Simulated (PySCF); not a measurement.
Method: PBE0/pcSseg-1 in PySCF (dipole) on a GFN2-xTB geometry, gas phase. One conformer each; commonest isotopes, rigid rotors.

Species:
1. `[CH2:1]=[CH:2][SiH2:3][CH2:4][C@@H:5]([C:6]#[N:7])[O:8][SiH3:9]` with C1–C2–Si3–C4 140°, C2–Si3–C4–C5 79°, Si3–C4–C5–C6 -70°, C4–C5–O8–Si9 78°
2. `[CH3:1][N:2]1[CH2:3][CH2:4][N:5]([CH3:6])[P:7]1[PH2:8]` with N5–P7–P8–H -75° and -167°, C1–N2–C3–C4 177°, N2–C3–C4–N5 -43°, C3–C4–N5–C6 166°, C4–N5–P7–P8 -105°
3. `[CH3:1][CH2:2][CH2:3][C:4]1=[CH:5][CH2:6][C@@H:7]([F:8])[S@@:9]1=[O:10]` with C1–C2–C3–C4 -178°, C2–C3–C4–C5 -117°, C4–C5–C6–C7 -13°, C5–C6–C7–F8 -96°, C6–C7–S9–O10 87°, C3–C4–S9–C7 -170°
4. `[SiH3:1][CH2:2][SiH2:3][CH2:4][c:5]1[n:6][cH:7][cH:8][o:9]1` with Si1–C2–Si3–C4 65°, C2–Si3–C4–C5 62°, Si3–C4–C5–N6 -81°

Rotational constants (MHz) and dipole components (D):

```
set     A      B      C    μa    μb    μc
  P  1737  689.6  553.0  1.55  2.59  2.15
  Q  1883  699.6  656.2  0.52  3.28  0.41
  R  2113  673.4  573.8  0.96  0.68  0.67
  S  1740   1436  998.5  0.70  1.29  0.09
```

Q: Which set belongs to which species?

A: P = 1, Q = 3, R = 4, S = 2.

- 1 (set P): mass 157.0 u, 9 heavy atoms, longest extent 8.8 Å, C1, asymmetric top, Ia, Ib, Ic = 290.9, 732.8, 913.9 u·Å².
- 2 (set S): mass 150.0 u, 8 heavy atoms, longest extent 6.5 Å, C1, asymmetric top, Ia, Ib, Ic = 290.5, 352.0, 506.2 u·Å².
- 3 (set Q): mass 162.1 u, 10 heavy atoms, longest extent 7.7 Å, C1, near-prolate asymmetric top, Ia, Ib, Ic = 268.4, 722.4, 770.2 u·Å².
- 4 (set R): mass 157.0 u, 9 heavy atoms, longest extent 8.2 Å, C1, asymmetric top, Ia, Ib, Ic = 239.1, 750.5, 880.8 u·Å².

Each constant is 505379 MHz·u·Å² over a principal moment. Point groups hold within 0.08 Å; constants that symmetry makes equal can differ a little in the computed geometry, and forbidden dipole components can keep a residue. No structure here is proved a minimum.

Time and hardware: 4 timed runs behind this (PBE0/pcSseg-1 NMR shielding; inputs of 20 to 21 atoms) needed 26 to 89 s of wall time each, on one thread of various AMD EPYC, Arm Neoverse and Intel Xeon processors. The hosts were shared with other jobs.
